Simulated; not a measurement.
Geometry (Å), basis aug-cc-pVDZ:
```xyz
5

N     -1.06616     0.26085     0.21523
C      0.14271    -0.03492    -0.02881
O      1.21558    -0.29741    -0.24539
H     -1.63611    -0.34254     0.80948
H     -1.48163     1.10535    -0.18008
```

Output of a run of the program:

```
WARN dft: RAYON_NUM_THREADS=1 ignored (pool sized by the plan → 1); use --threads N
Functional definition: HF
integrals: 0.09 GiB planned
855 factors; integrals over basis functions are off by at most 8.5e-4 eV
mean field: 0.18 GiB planned
mean field evaluation 1: about -4569.2403 eV, gradient 5.0e1 eV
mean field evaluation 2: about -4569.2431 eV, gradient 5.0e1 eV
mean field evaluation 4: about -4573.7031 eV, gradient 5.5e0 eV
mean field evaluation 8: about -4573.7827 eV, gradient 2.4e-1 eV
mean field evaluation 16: about -4573.7679 eV, gradient 1.8e0 eV
mean field -4573.78326012 eV, -168.0834345878 hartree, gradient 1.5e-6 eV, S^2 0.000000; 0 other end points of the search recorded, 0 dependent functions left out
3 core orbitals not correlated
reference -4573.78326012 eV, -168.0834345878 hartree; 8, 8 occupied and 76, 76 virtual orbitals, 855 factors
densities: 0.39 GiB planned
second order -13.03875157 eV of doubles, -0.00000000 eV of singles
coupled cluster: 0.28 GiB planned
cycle   1  -12.78819519 eV  change    2.5e-1 eV  update   1.0e-1
cycle   2  -13.17313370 eV  change   -3.8e-1 eV  update   3.3e-2
cycle   3  -13.28549775 eV  change   -1.1e-1 eV  update   1.6e-2
cycle   4  -13.27866719 eV  change    6.8e-3 eV  update   3.4e-3
cycle   5  -13.27779427 eV  change    8.7e-4 eV  update   1.1e-3
cycle   6  -13.27867988 eV  change   -8.9e-4 eV  update   3.8e-4
cycle   7  -13.27850069 eV  change    1.8e-4 eV  update   1.4e-4
cycle   8  -13.27852324 eV  change   -2.3e-5 eV  update   4.9e-5
cycle   9  -13.27853002 eV  change   -6.8e-6 eV  update   1.7e-5
cycle  10  -13.27851973 eV  change    1.0e-5 eV  update   5.0e-6
perturbative correction -0.51540383 eV, -0.0189407414 hartree
the calculation of the forces begins
Total energy: -4587.57718368 eV, -168.5903519287 hartree
Atom 0 at    -1.066164     0.260853     0.215232 Å, force    -1.355397     0.331618     0.273621 eV/Å
Atom 1 at     0.142709    -0.034916    -0.028809 Å, force    -0.783353     0.191659     0.158139 eV/Å
Atom 2 at     1.215579    -0.297410    -0.245395 Å, force     2.217742    -0.542604    -0.447706 eV/Å
Atom 3 at    -1.636110    -0.342544     0.809475 Å, force    -0.054272    -0.128826     0.102623 eV/Å
Atom 4 at    -1.481629     1.105346    -0.180082 Å, force    -0.024720     0.148152    -0.086677 eV/Å
Dipole moment:    -0.746279     0.182588     0.150655 e Å
```

Q: Write an input that produces this run.

A: One answer among several that fit: 
Input:
```yaml
crystal:
  periodic: [false, false, false]
  atoms:
    - {symbol: N, position_ang: [-1.06616376, 0.26085306, 0.21523175]}
    - {symbol: C, position_ang: [0.14270879, -0.03491586, -0.02880933]}
    - {symbol: O, position_ang: [1.21557910, -0.29740978, -0.24539496]}
    - {symbol: H, position_ang: [-1.63611033, -0.34254441, 0.80947549]}
    - {symbol: H, position_ang: [-1.48162886, 1.10534638, -0.18008208]}
basis:
  gaussian:
    orbitals: aug-cc-pVDZ
total_charge: 1
magnetization: {spin_polarized: false}
correlation: {method: ccsd_t, electrons: outside_noble_gas}
output: {forces: true}
```
